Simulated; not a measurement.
Neutral palladium, configuration [Kr] 4d10 (the NIST ground configuration). Calculated with a radial shooting solver on a logarithmic mesh with Libxc functionals: scalar-relativistic Kohn-Sham, LDA (Slater exchange, VWN5 correlation), spin-unpolarised, spherical densities, finite nucleus; Fermi nuclear charge, rms radius 4.5318 fm.

Normalised radial functions P(r) = r R(r), r in bohr:

r,2p,3d,4d
0.004497,0.0558,0.0003,0.0001
0.007209,0.1280,0.0010,0.0003
0.01156,0.2858,0.0036,0.0011
0.01853,0.6067,0.0130,0.0040
0.02971,1.1813,0.0447,0.0136
0.04763,1.9991,0.1408,0.0427
0.07635,2.7125,0.3875,0.1167
0.1224,2.6129,0.8738,0.2571
0.1962,1.4891,1.4776,0.4023
0.3146,0.3820,1.6724,0.3251
0.5044,0.0292,1.0990,-0.1539
0.8087,0.0003,0.3399,-0.7136
1.296,0.0000,0.0357,-0.8073
2.078,0.0000,0.0008,-0.5244
3.332,0.0000,0.0000,-0.2326
5.342,0.0000,0.0000,-0.0659
8.564,0.0000,0.0000,-0.0092
13.73,0.0000,0.0000,-0.0004
22.01,0.0000,0.0000,0.0000

2p: eigenvalue -3162.2 eV, 0 radial nodes, <r> = 0.121 bohr, 90 % of the charge inside 0.196 bohr. 3d: eigenvalue -325.95 eV, 0 radial nodes, <r> = 0.358 bohr, 90 % of the charge inside 0.568 bohr. 4d: eigenvalue -4.310 eV, 1 radial node at r = 0.447 bohr, <r> = 1.59 bohr, 90 % of the charge inside 2.67 bohr.

Cost: the run behind this took 1.9 s of wall time on one thread (processor not recorded).
